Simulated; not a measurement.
Values are calculated unless marked as measured or tabulated.
Kinetic energies: the exact non-interacting value of the Kohn-Sham orbitals and orbital-free approximations, as 100 (|E| - |E exact|)/|E exact|, negative where the magnitude is too small. Species: He+ 1s1; Hg [Hg]; Cs+ [Xe]; Fr4+ [Hg] 6p3. Code: a radial shooting solver on a logarithmic mesh with Libxc functionals. Model: non-relativistic Kohn-Sham, PBE, spin-polarised, spherical densities, point nucleus. Every spin shell is full or empty, so the densities are truly spherical. Functionals are evaluated on that one density, not self-consistently.

| functional | He+ | Hg | Cs+ | Fr4+ |
|---|---|---|---|---|
| exact (hartree) | 1.98786 | 18408.3 | 7553.29 | 22471.4 |
| Thomas-Fermi | -8.61 | -4.62 | -5.17 | -4.48 |
| von Weizsacker | 0.00 | -64.60 | -59.72 | -65.58 |
| TF + vW | +91.39 | +30.78 | +35.11 | +29.94 |
| TF + vW/9 | +2.50 | -0.69 | -0.69 | -0.65 |
| TF + vW/5 | +11.39 | +2.46 | +2.89 | +2.41 |
| LC94 | +2.03 | +0.02 | +0.05 | +0.04 |
| APBEK | +1.89 | +0.04 | +0.09 | +0.06 |
| revAPBEK | +2.78 | +0.18 | +0.26 | +0.19 |
| Perdew 92 | +2.52 | -0.68 | -0.68 | -0.65 |
| Thakkar | +2.24 | -0.78 | -0.63 | -0.79 |
| Pearson | -2.55 | -0.84 | -0.91 | -0.80 |
| LKT | +62.22 | +15.91 | +18.48 | +15.44 |
| PG1 | +54.85 | +12.40 | +14.49 | +12.03 |
| DePristo-Kress | +2.54 | -0.20 | -0.13 | -0.18 |
| Ernzerhof | +6.30 | -0.48 | -0.43 | -0.45 |

Time and hardware: 4 timed runs behind this took 0.16 to 0.68 s of wall time each, on one thread (processor not recorded).
